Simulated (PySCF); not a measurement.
**A small calculation by hand: oscillator strength and radiative lifetime**

B(F)3(OMe2) (C2H6BF3O), SMILES O(C)C.FB(F)F (of its parts, which are bonded in the computed structure), neutral, multiplicity 1.

Coordinates come from a PBE-D3(BJ)/def2-SVP optimisation. The isomer is the one that the SMILES or the coordinates give; other isomers of the formula were not compared.

TDA-PBE/def2-SVPD run with PySCF puts the first singlet state with f over 0.02 at 7.53 eV (vertical), with the transition dipole (-0.109, 0.357, 0.000) in atomic units.

Q: Find the oscillator strength, the wavelength and the radiative lifetime that this transition would have in vacuum if emission retraced absorption.

A: 
|μ|² = 0.1393 au, so |μ| = 0.95 D. ΔE = 7.53/27.211 = 0.2767 hartree. f = (2/3) ΔE |μ|² = 0.026 (the program prints 0.026).
λ = 1239.84/7.53 = 165 nm; ν = 60734 cm⁻¹.
Einstein's coefficient A = 0.6670 ν² f s⁻¹ (ν in cm⁻¹) = 6.3e7 s⁻¹, so τ = 1/A = 16 ns. This state is S1. The figure is the radiative limit of this one transition; relaxation, internal conversion, crossing to triplets and a medium change what is measured.
